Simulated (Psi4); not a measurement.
Two rigid molecules brought together: CH3Cl ··· C3H6 (SMILES CCl and C1CC1). Monomers: optimised at B3LYP-D3(BJ) (def2-TZVP), held rigid. Orientation: a random orientation, not optimised. R is the distance of the centres of mass, along which the second monomer moves.

Geometry at R = 5.13 Å (first 5 atoms: monomer A):
```
14

C     -0.1538     0.0015    -0.0021
Cl     1.6404    -0.0164     0.0219
H     -0.4890    -0.5233    -0.8915
H     -0.5126    -0.4972     0.8932
H     -0.4850     1.0353    -0.0216
C     -1.5046     0.9896    -4.1456
C     -2.3884    -0.0190    -4.8251
C     -1.4350    -0.4589    -3.7491
H     -1.9632     1.6844    -3.4551
H     -0.6787     1.4031    -4.7083
H     -3.4450    -0.0066    -4.5944
H     -2.1605    -0.2879    -5.8476
H     -1.8465    -0.7441    -2.7904
H     -0.5620    -1.0255    -4.0437
```

Levels of theory: PBE/def2-TZVP, counterpoise-corrected (Psi4); PBE-D3(BJ)/def2-TZVP, counterpoise-corrected (Psi4); SAPT0/jun-cc-pVDZ, frozen core (Psi4).

Interaction energies in kJ/mol; the last columns give the difference from SAPT0:

| R / Å | PBE/def2-TZVP | PBE-D3(BJ)/def2-TZVP | SAPT0/jun-cc-pVDZ | PBE/def2-TZVP − SAPT0/jun-cc-pVDZ | PBE-D3(BJ)/def2-TZVP − SAPT0/jun-cc-pVDZ |
|---|---|---|---|---|---|
| 4.50 | 9.72 | 4.41 | 8.38 | 1.33 | -3.98 |
| 4.72 | 3.27 | -1.11 | 2.07 | 1.20 | -3.18 |
| 4.92 | 0.65 | -2.98 | -0.39 | 1.03 | -2.60 |
| 5.13 | -0.49 | -3.46 | -1.35 | 0.86 | -2.10 |
| 5.34 | -0.86 | -3.26 | -1.57 | 0.70 | -1.70 |
| 5.51 | -0.91 | -2.92 | -1.50 | 0.59 | -1.42 |
| 5.87 | -0.72 | -2.09 | -1.16 | 0.44 | -0.94 |
| 6.12 | -0.54 | -1.59 | -0.92 | 0.37 | -0.67 |
| 6.64 | -0.26 | -0.86 | -0.55 | 0.29 | -0.31 |
| 7.35 | -0.09 | -0.39 | -0.29 | 0.20 | -0.10 |
| 8.33 | -0.03 | -0.15 | -0.13 | 0.10 | -0.02 |
| 9.63 | -0.01 | -0.06 | -0.06 | 0.04 | -0.01 |

PBE/def2-TZVP is furthest from SAPT0/jun-cc-pVDZ at 4.50 (1.33 kJ/mol, above); its mean absolute difference over the points is 0.60 kJ/mol.

PBE-D3(BJ)/def2-TZVP is furthest from SAPT0/jun-cc-pVDZ at 4.50 (-3.98 kJ/mol, below); its mean absolute difference over the points is 1.42 kJ/mol.
